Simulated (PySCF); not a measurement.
Record of a relaxation.

Species: C3H5AlS.
Atom-mapped SMILES: `[CH:1]#[C:2][CH2:3][S:4][AlH2:5]` (hydrogens: H6 on C1; H7, H8 on C3; H9, H10 on Al5)

Computed by this run: PBE0-D3(BJ)/def2-SVP geometry optimisation, gas phase (PySCF 2.14.0); density fitting, grid level 1; the optimiser is geomeTRIC in internal coordinates, started from a GFN2-xTB structure with every atom displaced at random (about 0.01 Å). 8 of its 11 geometries are shown. The frame can shift and turn from step to step; on so coarse a grid that alone can change the energy by a few meV, and forces under 0.02 eV/Å are noise.

Step 0: E = -20604.6824 eV, largest atomic force 2.865 eV/Å
```
atom  x, y, z in Å  |  force x, y, z in eV/Å
C1     -0.682    1.313    0.290   -0.150   2.829   0.423
C2     -0.971    0.159    0.126    0.010  -1.771  -0.341
C3     -0.960   -1.250   -0.109    1.907  -0.393   0.148
S4      0.893   -1.706   -0.358   -1.199  -0.684  -0.027
Al5     1.497    0.398   -0.108   -0.282   0.282   0.638
H6     -0.804    2.379    0.460    0.335  -0.265  -0.036
H7     -1.475   -1.531   -1.001   -0.687  -0.297  -0.855
H8     -1.294   -1.807    0.749   -0.428  -0.414   0.529
H9      1.782    1.221   -1.355    0.252   0.569  -0.880
H10     2.064    0.804    1.286    0.244   0.144   0.402
```

Step 1: E = -20604.8963 eV, largest atomic force 0.352 eV/Å
```
atom  x, y, z in Å  |  force x, y, z in eV/Å
C1     -0.629    1.350    0.434    0.152  -0.234  -0.041
C2     -0.876    0.164    0.293   -0.305  -0.128  -0.120
C3     -0.985   -1.257    0.006   -0.113  -0.117  -0.209
S4      0.659   -1.748   -0.663    0.241   0.063   0.098
Al5     1.429    0.376   -0.297    0.235   0.084  -0.085
H6     -0.445    2.393    0.588   -0.084   0.272   0.086
H7     -1.726   -1.454   -0.791   -0.088   0.156   0.275
H8     -1.256   -1.840    0.904    0.058   0.102  -0.080
H9      1.688    1.303   -1.588   -0.080  -0.151   0.204
H10     2.204    0.670    1.072   -0.015  -0.046  -0.129
```

Step 3: E = -20604.9152 eV, largest atomic force 0.260 eV/Å
```
atom  x, y, z in Å  |  force x, y, z in eV/Å
C1     -0.681    1.358    0.426    0.254   0.034   0.046
C2     -0.914    0.171    0.265    0.044   0.049  -0.038
C3     -0.991   -1.250   -0.013    0.113  -0.055  -0.098
S4      0.683   -1.742   -0.642   -0.146   0.046   0.126
Al5     1.487    0.365   -0.275   -0.092  -0.029  -0.110
H6     -0.538    2.411    0.612   -0.101  -0.043  -0.013
H7     -1.754   -1.451   -0.780   -0.005  -0.006  -0.007
H8     -1.253   -1.814    0.895    0.033  -0.012   0.017
H9      1.680    1.276   -1.567   -0.023   0.016   0.057
H10     2.342    0.633    1.038   -0.077  -0.001   0.022
```

Step 4: E = -20604.9132 eV, largest atomic force 0.225 eV/Å
```
atom  x, y, z in Å  |  force x, y, z in eV/Å
C1     -0.608    1.336    0.492    0.023   0.014  -0.223
C2     -0.874    0.164    0.275   -0.176   0.039  -0.021
C3     -0.984   -1.250   -0.030    0.038  -0.045   0.108
S4      0.691   -1.764   -0.609   -0.006   0.018   0.011
Al5     1.437    0.371   -0.306    0.146   0.001   0.014
H6     -0.479    2.394    0.648   -0.025  -0.030   0.115
H7     -1.740   -1.435   -0.807   -0.008   0.042  -0.014
H8     -1.267   -1.809    0.875   -0.025  -0.042   0.006
H9      1.683    1.230   -1.621   -0.045   0.030   0.001
H10     2.204    0.719    1.040    0.078  -0.027   0.003
```

Step 6: E = -20604.9264 eV, largest atomic force 0.128 eV/Å
```
atom  x, y, z in Å  |  force x, y, z in eV/Å
C1     -0.631    1.349    0.430    0.114   0.023   0.054
C2     -0.897    0.170    0.257   -0.047  -0.042  -0.002
C3     -0.991   -1.251   -0.020   -0.003  -0.008  -0.036
S4      0.685   -1.751   -0.605    0.003  -0.024   0.033
Al5     1.458    0.373   -0.278    0.033  -0.015  -0.071
H6     -0.500    2.398    0.637   -0.054   0.020  -0.018
H7     -1.744   -1.445   -0.801   -0.006   0.001   0.009
H8     -1.272   -1.811    0.885   -0.003   0.017   0.004
H9      1.648    1.261   -1.583    0.000   0.028   0.019
H10     2.306    0.664    1.036   -0.036   0.000   0.008
```

Step 7: E = -20604.9282 eV, largest atomic force 0.052 eV/Å
```
atom  x, y, z in Å  |  force x, y, z in eV/Å
C1     -0.621    1.345    0.442    0.049   0.011  -0.007
C2     -0.894    0.170    0.257   -0.011   0.022   0.001
C3     -0.992   -1.250   -0.024    0.029   0.006   0.009
S4      0.688   -1.762   -0.591   -0.021  -0.011   0.011
Al5     1.469    0.363   -0.291   -0.047   0.021   0.009
H6     -0.502    2.398    0.639   -0.025  -0.019   0.002
H7     -1.743   -1.442   -0.805    0.007   0.000  -0.015
H8     -1.281   -1.804    0.883   -0.001  -0.015   0.005
H9      1.644    1.268   -1.585    0.013   0.000  -0.016
H10     2.296    0.670    1.032    0.007  -0.015   0.002
```

Step 9: E = -20604.9288 eV, largest atomic force 0.029 eV/Å
```
atom  x, y, z in Å  |  force x, y, z in eV/Å
C1     -0.614    1.346    0.443    0.024   0.005  -0.016
C2     -0.893    0.172    0.260   -0.018  -0.016   0.005
C3     -0.995   -1.248   -0.021   -0.003  -0.001  -0.003
S4      0.686   -1.763   -0.581    0.006  -0.004   0.004
Al5     1.463    0.365   -0.291    0.008   0.008   0.000
H6     -0.500    2.399    0.637   -0.010   0.009   0.011
H7     -1.740   -1.437   -0.809   -0.003   0.005   0.004
H8     -1.291   -1.804    0.883    0.000   0.005  -0.005
H9      1.649    1.264   -1.590   -0.004  -0.009   0.001
H10     2.299    0.663    1.028   -0.001  -0.002  -0.001
```

Step 10: E = -20604.9289 eV, largest atomic force under 0.02 eV/Å
```
atom  x, y, z in Å  |  force x, y, z in eV/Å
C1     -0.609    1.348    0.441    0.004   0.010  -0.004
C2     -0.894    0.174    0.260    0.007   0.002   0.008
C3     -0.998   -1.246   -0.021    0.003   0.003  -0.004
S4      0.685   -1.767   -0.570   -0.011  -0.002   0.005
Al5     1.466    0.362   -0.289   -0.005   0.000  -0.002
H6     -0.503    2.402    0.636    0.001  -0.010   0.003
H7     -1.740   -1.431   -0.812    0.001  -0.006  -0.007
H8     -1.301   -1.800    0.881   -0.001   0.000   0.003
H9      1.644    1.256   -1.591    0.004  -0.002  -0.004
H10     2.311    0.658    1.025   -0.003   0.005   0.002
```

Q: Summarise the path.

A: The energy falls by 5.68 kcal/mol from step 0 to step 10; nine tenths of that is first reached at step 3. It rises by more than 0.2 meV at steps 2 and 4. The largest force goes from 2.865 to under 0.02 eV/Å. Among the bonds S4–Al5 changes most, from 2.203 to 2.285 Å; the atoms move by 0.062 Å rms after alignment.

The cost below is that of the whole optimisation. The run took 39 s of wall time on one thread of an AMD EPYC 7R43, no GPU (shared host), and the process peaked at 0.44 GiB of memory.
